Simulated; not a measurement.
Isoelectronic series with 20 electrons, each ion in its NIST ground configuration. Method: scalar-relativistic Kohn-Sham, PBE, spin-polarised, spherical densities, point nucleus; open shells are filled with parallel spins first (spin-orbit coupling, left out, can overturn this in heavy ions); computed with a radial shooting solver on a logarithmic mesh with Libxc functionals. Total energies (hartree) and mean radii <r> (bohr) (* marks an orbital that is empty in some or all of the ions):

| ion | configuration | E (hartree) | 3d down* | 3d up | 3p down | 3p up | 3s down |
|---|---|---|---|---|---|---|---|
| Kr16+ | [Ar] 3d2 | -2660.23763 | 0.4431 | 0.4411 | 0.4791 | 0.4775 | 0.4841 |
| Nb21+ | [Ar] 3d2 | -3564.87838 | 0.3630 | 0.3616 | 0.3995 | 0.3984 | 0.4067 |
| Pd26+ | [Ar] 3d2 | -4610.89445 | 0.3078 | 0.3068 | 0.3424 | 0.3416 | 0.3499 |
| Sb31+ | [Ar] 3d2 | -5802.40486 | 0.2673 | 0.2666 | 0.2993 | 0.2987 | 0.3064 |
| Ba36+ | [Ar] 3d2 | -7144.3049 | 0.2362 | 0.2357 | 0.2655 | 0.2651 | 0.2718 |
| Pm41+ | [Ar] 3d2 | -8642.3836 | 0.2116 | 0.2112 | 0.2384 | 0.2380 | 0.2437 |
| Dy46+ | [Ar] 3d2 | -10303.4819 | 0.1916 | 0.1912 | 0.2160 | 0.2156 | 0.2202 |
| Lu51+ | [Ar] 3d2 | -12135.7048 | 0.1749 | 0.1746 | 0.1972 | 0.1969 | 0.2003 |
| Os56+ | [Ar] 3d2 | -14148.7070 | 0.1609 | 0.1606 | 0.1812 | 0.1809 | 0.1832 |
| Tl61+ | [Ar] 3d2 | -16354.0855 | 0.1488 | 0.1486 | 0.1674 | 0.1672 | 0.1682 |
| Rn66+ | [Ar] 3d2 | -18765.9323 | 0.1384 | 0.1382 | 0.1553 | 0.1551 | 0.1549 |
| Pa71+ | [Ar] 3d2 | -21401.6315 | 0.1293 | 0.1291 | 0.1447 | 0.1445 | 0.1430 |
| Cm76+ | [Ar] 3d2 | -24283.0532 | 0.1212 | 0.1211 | 0.1352 | 0.1351 | 0.1322 |
| Md81+ | [Ar] 3d2 | -27438.4151 | 0.1141 | 0.1139 | 0.1267 | 0.1266 | 0.1223 |
| Sg86+ | [Ar] 3d2 | -30905.3421 | 0.1076 | 0.1075 | 0.1191 | 0.1190 | 0.1132 |

Run times: 15 timed runs behind this took 0.15 to 0.27 s of wall time each (median 0.23 s), on one thread (processor not recorded).
